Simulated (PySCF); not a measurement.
Gas-phase reaction: GaCl2NH2 + 2 HCl → GaH2Cl + 3 Cl + NH2

Method: PySCF energies plus ideal-gas RRHO corrections (1 bar). † marks an energy on the PBE0/def2-TZVP geometry and frequencies; other levels use their own. CCSD(T) freezes the core. 6-31G* has spherical d functions here. Open shells (unrestricted): Cl (multiplicity 2, electronic degeneracy 6), NH2 (multiplicity 2); the rest are closed-shell singlets. Spin-orbit splitting is ignored; it lowers the true energy and changes the entropy of Cl. B3LYP is the form with VWN-RPA correlation. Ga: all electrons, no relativistic terms. GaCl2NH2, GaH2Cl: computed as isolated molecules; such fragments, hydroxides, amides, oligomers or adducts are transient or little studied in the gas. CCSD(T) isn't extrapolated to the basis-set limit; its ΔH°(298 K) is 928.6 kJ in def2-SVP and 983.4 kJ in def2-TZVPP. The harmonic model lacks anharmonicity and excited electronic states, which grow with temperature; levels with a mode under 35 cm⁻¹ are left out. Soft modes under 120 cm⁻¹ make the harmonic entropy rough for GaCl2NH2.

```json
[
 {"level": "B3LYP/def2-TZVP†", "ΔE electronic, kJ": "966", "ΔH°(298 K), kJ": "948", "ΔS°(298 K), J/K": "242", "ΔG°(1400 K), kJ": "610"},
 {"level": "BLYP/def2-TZVP†", "ΔE electronic, kJ": "960", "ΔH°(298 K), kJ": "943", "ΔS°(298 K), J/K": "242", "ΔG°(1400 K), kJ": "604"},
 {"level": "CCSD(T)/def2-TZVPP†", "ΔE electronic, kJ": "1001", "ΔH°(298 K), kJ": "983", "ΔS°(298 K), J/K": "242", "ΔG°(1400 K), kJ": "645"},
 {"level": "HF/6-31G*", "ΔE electronic, kJ": "648", "ΔH°(298 K), kJ": "629", "ΔS°(298 K), J/K": "254", "ΔG°(1400 K), kJ": "273"},
 {"level": "LDA/def2-TZVP†", "ΔE electronic, kJ": "1208", "ΔH°(298 K), kJ": "1190", "ΔS°(298 K), J/K": "242", "ΔG°(1400 K), kJ": "852"},
 {"level": "ωB97X-V/def2-TZVP†", "ΔE electronic, kJ": "1018", "ΔH°(298 K), kJ": "1001", "ΔS°(298 K), J/K": "242", "ΔG°(1400 K), kJ": "662"}
]
```
ΔH° is lowest at HF/6-31G* and highest at LDA/def2-TZVP†. No reference value is set beside these.
